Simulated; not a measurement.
OsCp(CO)2(CN) (C₈H₅NO₂Os), relaxed as a triplet with UKS PBE-D4/def2-SVP, starting from the PBE-D4/def2-SVP geometry of the neutral singlet. Force threshold 0.03 eV/Å.

In the def2 sets Os takes a core potential; there is no spin–orbit coupling. At PBE-D4/def2-SVP a singlet of charge 0 lies 2.59 eV below the triplet, each at its own geometry.

Start:

Cartesian coordinates in Å:
```
Os -0.315 -0.523 -0.266
C 1.506 0.901 -0.216
C 1.218 0.517 1.137
C -0.087 0.990 1.481
C -0.623 1.683 0.328
C 0.358 1.628 -0.713
H 2.436 0.704 -0.759
H 1.871 -0.083 1.782
H -0.584 0.864 2.450
H -1.595 2.188 0.273
H 0.266 2.080 -1.708
C -0.366 -1.163 -2.039
O -0.378 -1.510 -3.149
C -2.052 -1.196 0.042
O -3.133 -1.565 0.257
C 0.469 -2.277 0.340
N 1.009 -3.238 0.760
```

```json
{"step": "1", "energy (eV)": "-16403.2759", "largest force component (eV/Å)": "4.324", "SCF passes": "35"}
{"step": "2", "energy (eV)": "-16404.0923", "largest force component (eV/Å)": "0.746", "SCF passes": "45"}
{"step": "3", "energy (eV)": "-16404.1821", "largest force component (eV/Å)": "0.482", "SCF passes": "40"}
{"step": "4", "energy (eV)": "-16404.2251", "largest force component (eV/Å)": "0.535", "SCF passes": "37"}
{"step": "5", "energy (eV)": "-16404.2723", "largest force component (eV/Å)": "0.924", "SCF passes": "36"}
{"step": "6", "energy (eV)": "-16404.3026", "largest force component (eV/Å)": "1.477", "SCF passes": "34"}
{"step": "7", "energy (eV)": "-16404.3761", "largest force component (eV/Å)": "1.263", "SCF passes": "31"}
{"step": "8", "energy (eV)": "-16404.4690", "largest force component (eV/Å)": "1.587", "SCF passes": "35"}
{"step": "9", "energy (eV)": "-16404.5205", "largest force component (eV/Å)": "0.683", "SCF passes": "32"}
{"step": "10", "energy (eV)": "-16404.5390", "largest force component (eV/Å)": "0.411", "SCF passes": "29"}
{"step": "11", "energy (eV)": "-16404.5447", "largest force component (eV/Å)": "0.112", "SCF passes": "30"}
{"step": "12", "energy (eV)": "-16404.5460", "largest force component (eV/Å)": "0.040", "SCF passes": "26"}
{"step": "13", "energy (eV)": "-16404.5464", "largest force component (eV/Å)": "0.026", "SCF passes": "25"}
```

Force components are those of the run's own axes.

End:

```xyz
17

Os   -0.1668   -0.6399   -0.2865
C     1.5417    0.9772   -0.1465
C     1.2196    0.5782    1.1949
C    -0.1015    1.0570    1.4905
C    -0.6027    1.7274    0.3297
C     0.3875    1.6404   -0.6964
H     2.4821    0.7743   -0.6739
H     1.8802    0.0372    1.8828
H    -0.6367    0.9174    2.4374
H    -1.6029    2.1625    0.2204
H     0.3135    2.0668   -1.7042
C    -0.4777   -1.2538   -2.0275
O    -0.6379   -1.5922   -3.1304
C    -2.1585   -0.9022    0.0929
O    -2.9824   -1.7378    0.1358
C     0.5346   -2.3949    0.2511
N     1.0081   -3.4177    0.6298
```

By distances, no bond broke or formed. The bond that changes most is Os1–C5, from 2.31 to 2.48 Å (atoms count from 1).

No frequencies were taken in this run, so the end may be a saddle point.

Hardware: 2 threads of AMD EPYC 7R13 on a shared host and a share (18 GiB) of an NVIDIA H100 80GB HBM3. Wall time 25 s, peak host memory 0.9 GiB.
